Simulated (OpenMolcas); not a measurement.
# Cm4+: moving the ligands

Cm4+ with 6 ligands (iodide) in tetragonal octahedral coordination (D4h) at 2.98 Å, the axial distance 3.308 Å. A charge of +0.333 e stands 2.8 Å behind each ligand. Ligand basis ANO-RCC-VDZP.
```
Cm    0.0000    0.0000    0.0000
I     2.9800    0.0000    0.0000
I     0.0000    2.9800    0.0000
I    -2.9800    0.0000    0.0000
I     0.0000   -2.9800    0.0000
I     0.0000    0.0000    3.3078
I     0.0000    0.0000   -3.3078
```

```
Program             : OpenMolcas
Method              : CASSCF
Basis               : ANO-RCC-VDZP [8s7p5d3f1g]
Scalar Hamiltonian  : DKH2, point nucleus
Active space        : 6 electrons in 7 orbitals (5f)
State averaging     : 2S+1 = 7 even, 7 roots; 2S+1 = 5 even, 105 roots kept (CI in the orbitals of an earlier block, 89 in the spin-orbit step); 2S+1 = 3 even, 140 roots kept (CI in the orbitals of an earlier block, 74 in the spin-orbit step); 2S+1 = 1 even, 37 roots kept (CI in the orbitals of an earlier block, 0 in the spin-orbit step)
Spin-orbit coupling : RASSI with atomic mean-field integrals over the reference wave functions
```

Runs around this geometry, states (labels of D4, the rotations of D4h). Energies in cm-1 above the lowest state or level, χT in cm3 K/mol.

```csv
R (Å),Ground state,First state of that spin,First gap with spin-orbit (degeneracies),χT at 300 K
2.81,7E,7A2 1075,"2246 (1, 1)",0.206
2.98,7E,7A2 1017,"2332 (1, 1)",0.195
3.17,7E,7A2 959.0,"2387 (1, 1)",0.188
```

High states are left out of the spin-orbit mixing, so the order of close 5f levels may be wrong. Without dynamic correlation the ligand-field splitting of an f shell can come out too small, at times by half. A group larger than the point group allows holds several states that coincide in this model. No measured value stands beside these numbers; the geometry is a model, was not optimised and need not be the one that this ion takes.

Timing: 3 timed runs behind this (inputs of 7 atoms) took 10 to 12 min of wall time each, on one thread of Arm Neoverse V1 or Arm Neoverse V2. Launch command: `OMP_NUM_THREADS=1 MOLCAS_MEM=2457 MOLCAS_PROJECT=a pymolcas a.inp > a.log`. The hosts were shared, so the times are rough.
